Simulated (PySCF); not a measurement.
From one molecule to another.

First species: C₈H₁₁F₃.
SMILES: `C=C1C[C@@H](C(F)(F)F)[C@@H]1CC`

Second species: C8H11F3.
InChI=1S/C8H11F3/c9-7-3-1-2-6(4-5-7)8(10)11/h4-8H,1-3H2/t6-,7+/m0/s1

Levels: PBE0/pcSseg-1 for HOMO energy, LUMO energy and HOMO–LUMO gap. Geometries: GFN2-xTB. Each species is one conformer at its optimised geometry, gas phase, non-relativistic unless stated; the electronic structure was computed with PySCF and density fitting.

Dipoles, sizes and rotational constants follow the conformer. The torsions of the flexible species, by atom-mapped SMILES:
- `[CH2:1]=[C:2]1[CH2:3][C@@H:4]([C:5]([F:6])([F:7])[F:8])[C@@H:9]1[CH2:10][CH3:11]`: C3–C4–C5–F6 174°, C4–C9–C10–C11 74°

The conformers of `FC(F)[C@@H]1C=C[C@H](F)CCC1` aren't listed.

Values for the first species:

| Item | Value |
| --- | --- |
| HOMO energy | -7.44 eV |
| LUMO energy | -0.04 eV |
| HOMO–LUMO gap | 7.40 eV |

(1) Estimate the same properties for the second species, and the change in each.

Results:

(1) 
```tsv
property	first	second	second less first
HOMO energy	-7.44 eV	-7.57 eV	-0.13 eV
LUMO energy	-0.04 eV	-0.20 eV	-0.16 eV
HOMO–LUMO gap	7.40 eV	7.37 eV	-0.03 eV
```

Of two timed runs behind this (PBE0/pcSseg-1 NMR shielding; inputs of 22 atoms), the shorter took 58 s of wall time and the longer 98 s, on one thread (processor not recorded).
